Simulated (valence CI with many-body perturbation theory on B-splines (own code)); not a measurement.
Values are calculated unless marked as measured or tabulated.
## Ts¹¹²⁺: input, log and results

The program does CI of the valence electrons with many-body perturbation theory for a frozen closed Dirac-Fock core.

Command, and the settings that its task file holds:

```sh
python run_cv.py task.json out
```

```
atom Ts  Z=117  mass_number=294  rms_radius_fm=6.1289
core [He]
valence 2s2 2p1
avg = 1
basis = S
breit = 1
cap = 10000
capref = 1200
cscale = 1
de = 0.0
dress = 0
eps = 2e-08
extrap = 1
h = 0.27
hh = 1
l2 = 3
lcore = 6
maxit = 60
n2 = 5
natural = 1
nlev = 21
nno = [3, 3, 3, 2, 1]
nroot = 26
ns = 3
nsp = [3, 3, 2, 1, 0]
pt2 = 1
qed = 1
rpa = 1
s1 = 1
s2 = 1
s3 = 1
screen = 1
tol = 2e-05
whole = 1
```

Log. The first blocks belong to the next ion, which gives the ionisation energy. Fields: 2J, parity (1 odd), roots, reference size, generating configurations, candidates as configurations/state functions, variational space P, stored matrix elements, Davidson steps; e2 is the range of second-order energies in hartree. The first line gives the box (bohr), its intervals, the orbitals and the steps of their self-consistent field. Window is the range of levels sought, series limit the energy at which the first omitted orbital would enter, core excitation an estimate of the first excitation out of the core, left out the lowest levels not solved, and shifts from estimates the range by which levels moved from their first estimate, all in cm⁻¹.

```
rmax 0.5 intervals 50 orbitals 36 references ['2s2 2p', '2s 2p2', '2p3'] scf 2 t 0.3
2J=0 par=0 roots 2 ref 15 generators 2 cand 92/92 P 107/107 nnz 0 it 0
   second order: generators 2 cand 0/0 e2 -0.00000 -0.00000
2J=0 par=1 roots 2 ref 11 generators 3 cand 73/73 P 84/84 nnz 0 it 0
   second order: generators 3 cand 0/0 e2 -0.00000 -0.00000
2J=2 par=1 roots 2 ref 28 generators 2 cand 188/188 P 215/215 nnz 0 it 0
2J=2 par=1 roots 2 ref 28 generators 2 cand 1/1 P 216/216 nnz 0 it 0
   second order: generators 2 cand 0/0 e2 -0.00000 -0.00000
reference levels 291, estimated 99, window 290961976 1/cm; series limit 423689760, core excitation 1404766762
2J=1 par=1 roots 7 ref 32 generators 6 cand 168/224 P 1416/2072 nnz 0 it 4
2J=1 par=1 roots 7 ref 32 generators 6 cand 120/146 P 1439/2111 nnz 0 it 4
   second order: generators 9 cand 242/298 e2 -0.00000 -0.00000
2J=1 par=0 roots 8 ref 34 generators 7 cand 170/215 P 1404/2081 nnz 0 it 4
2J=1 par=0 roots 8 ref 34 generators 7 cand 129/146 P 1422/2110 nnz 0 it 4
   second order: generators 11 cand 252/304 e2 -0.00000 -0.00000
2J=3 par=1 roots 5 ref 47 generators 6 cand 464/891 P 1470/2892 nnz 1.1e+06 it 4
2J=3 par=1 roots 5 ref 47 generators 7 cand 444/879 P 1497/2948 nnz 1.1e+06 it 4
   second order: generators 9 cand 586/1278 e2 -0.00000 -0.00000
2J=3 par=0 roots 5 ref 45 generators 6 cand 588/1167 P 1446/2882 nnz 1.1e+06 it 4
2J=3 par=0 roots 5 ref 45 generators 6 cand 417/830 P 1500/3011 nnz 1.2e+06 it 3
   second order: generators 7 cand 363/701 e2 -0.00000 -0.00000
2J=5 par=0 roots 3 ref 39 generators 3 cand 400/896 P 1400/3055 nnz 1.3e+06 it 4
2J=5 par=0 roots 3 ref 39 generators 4 cand 381/937 P 1417/3094 nnz 1.3e+06 it 3
   second order: generators 6 cand 364/898 e2 -0.00000 -0.00000
2J=5 par=1 roots 2 ref 36 generators 2 cand 397/901 P 1363/3024 nnz 1.3e+06 it 4
2J=5 par=1 roots 2 ref 36 generators 3 cand 365/871 P 1393/3096 nnz 1.4e+06 it 3
   second order: generators 4 cand 335/799 e2 -0.00000 -0.00000
left out: unestimated 444550520, estimated 325034178, shifts from estimates -0 to 4
```

Task: What became of the run, and why?

Result: It gave no result: the setting left no core shell for the response of the core. The program said: "need at least one array to concatenate".

The run behind this lasted 3.1 s of wall time on one thread of Intel Xeon Platinum 8488C (Sapphire Rapids). The host was shared with other jobs.
